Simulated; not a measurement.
Os+, configuration [Xe] 4f14 5d6 6s1 (the NIST ground configuration). All-electron calculation, scalar-relativistic Kohn-Sham, r2SCAN, spin-unpolarised, spherical densities, finite nucleus; meta-GGA in the generalised Kohn-Sham scheme; Fermi nuclear charge, rms radius 5.4126 fm. Program: a radial shooting solver on a logarithmic mesh with Libxc functionals.

Unscreened Slater integrals over Kohn-Sham orbitals (eV). Empty in this configuration: 6p.

integral,value
"F0(6s,6s)",8.8386
"F0(6s,5d)",10.320
"G2(6s,5d)",2.7531
"F0(6s,5p)",11.002
"G1(6s,5p)",0.82182
"F0(6s,4f)",11.631
"G3(6s,4f)",0.32827
"F0(6s,6p)",7.4690
"G1(6s,6p)",4.4781
"F0(5d,5d)",14.181
"F2(5d,5d)",7.2185
"F4(5d,5d)",4.7231
"F0(5d,5p)",16.593
"F2(5d,5p)",7.9359
"G1(5d,5p)",9.3740
"G3(5d,5p)",5.7642
"F0(5d,4f)",18.613
"F2(5d,4f)",4.1382
"F4(5d,4f)",1.9077
"G1(5d,4f)",1.4398
"G3(5d,4f)",1.3016
"G5(5d,4f)",1.0268
"F0(5d,6p)",8.1781
"F2(5d,6p)",2.6589
"G1(5d,6p)",1.4270
"G3(5d,6p)",1.0866
"F0(5p,5p)",20.921
"F2(5p,5p)",11.269
"F0(5p,4f)",25.724
"F2(5p,4f)",8.0675
"G2(5p,4f)",3.3120
"G4(5p,4f)",2.7285
"F0(5p,6p)",8.5058
"F2(5p,6p)",1.7496
"G0(5p,6p)",0.30628
"G2(5p,6p)",0.40761
"F0(4f,4f)",44.948
"F2(4f,4f)",22.014
"F4(4f,4f)",13.952
"F6(4f,4f)",10.078
"F0(4f,6p)",8.8347
"F2(4f,6p)",0.78603
"G2(4f,6p)",0.18574
"G4(4f,6p)",0.16950
"F0(6p,6p)",6.6498
"F2(6p,6p)",3.5818

Derived for the open shells (J is the average intra-shell exchange parameter used in DFT+U). 5d: Racah B = F2/49 - 5 F4/441 = 0.09377 eV, C = 35 F4/441 = 0.3749 eV, C/B = 4.00, F4/F2 = 0.654, J = (F2 + F4)/14 = 0.8530 eV.

The calculation behind this took 0.23 s on one thread (processor not recorded).
